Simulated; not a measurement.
`[CH3][GaH][CH2]F` + `O[SiH2]O` → `O[SiH2]OCF` + `[CH3][GaH2]`  (substitution at a C–Ga bond)

Calculated with an electronic-structure code (gas phase, PBE0-D4/def2-TZVP geometries, no zero-point term in ΔE). CCSD(T)/CBS is the MP2 limit (def2-TZVPP, def2-QZVPP) plus CCSD(T) − MP2 in def2-TZVPP, frozen cores. DFT in def2-TZVPP. For Ga outer-core shells are correlated without core-valence functions, which leaves a few kJ/mol of doubt a bond. Scalar relativity is left out up to krypton. Each species was taken in one conformer, which may not be the lowest.

`[CH3][GaH][CH2]F`:

```xyz
10

C     0.779    1.447   -0.548
Ga   -0.116   -0.292   -0.702
C    -0.707   -1.272    0.930
F    -0.402   -0.568    2.096
H     1.767    1.407   -1.015
H     0.208    2.213   -1.079
H     0.891    1.747    0.494
H    -0.401   -0.976   -2.094
H    -0.230   -2.257    0.998
H    -1.789   -1.449    0.919
```

`O[SiH2]O`:

Z-matrix (Å, degrees):
```
Si
O 1 1.642
O 1 1.642 2 113.5
H 1 1.481 2 111.5 3 116.9
H 1 1.481 2 103.8 3 -121.2
H 2 0.958 1 117.7 3 -66.0
H 3 0.958 1 117.7 2 -66.0
```

`O[SiH2]OCF`:

```xyz
10

O    -1.434   -1.091    0.754
Si    0.174   -0.791    0.879
O     0.767   -0.058   -0.480
C     0.304    1.116   -1.022
F     0.588    2.175   -0.191
H    -1.720   -1.782    0.155
H     0.969   -2.036    0.967
H     0.311    0.075    2.065
H    -0.783    1.103   -1.161
H     0.824    1.290   -1.967
```

`[CH3][GaH2]`:

Z-matrix (Å, degrees):
```
C
Ga 1 1.966
H 1 1.092 2 111.3
H 1 1.096 2 108.8 3 117.6
H 1 1.090 2 112.4 3 -123.0
H 2 1.574 1 121.1 3 142.3
H 2 1.575 1 120.1 3 -38.7
```

| level | ΔE (kJ/mol) |
| --- | --- |
| PBE0 | 26.0 |
| MP2/def2-TZVPP | 31.2 |

Q: What does CCSD(T)/CBS give? (Estimate.)

A: The calculation gave: +32.8 kJ/mol. The listed levels differ from it by -6.8, -1.6 kJ/mol.

Largest T1 diagnostic among the species: 0.012.

In def2-TZVPP, CCSD(T) changes the Hartree–Fock value by +19.0 kJ/mol (the triples alone add +1.0 kJ/mol) and MP2 changes it by +24.0 kJ/mol. From PBE to PBE0 (25 % exact exchange), in def2-TZVPP and without D4, ΔE moves by −3.4 kJ/mol.

CCSD(T)/CBS has its own doubt, a few kJ/mol and more with outer-core shells, so smaller differences from it don't rank the levels.

Wall times of runs on species here (7 to 10 atoms): PBE0-D4/def2-TZVPP single point (4 runs), 0.9 to 3.9 s each; MP2/def2-QZVPP single point (4 runs), 4.9 to 27 s each; PBE0-D4/def2-TZVP relaxation (4 runs), 6 s to 2.8 min each; CCSD(T)/def2-TZVPP single point (4 runs), 11 s to 3.5 min each; PBE0-D4/def2-TZVP vibrational analysis (2 runs), 27 to 51 s each. They ran on 2 to 4 threads of various Arm Neoverse and Intel Xeon processors (where recorded). Some hosts were shared with other jobs. The program was a development build.
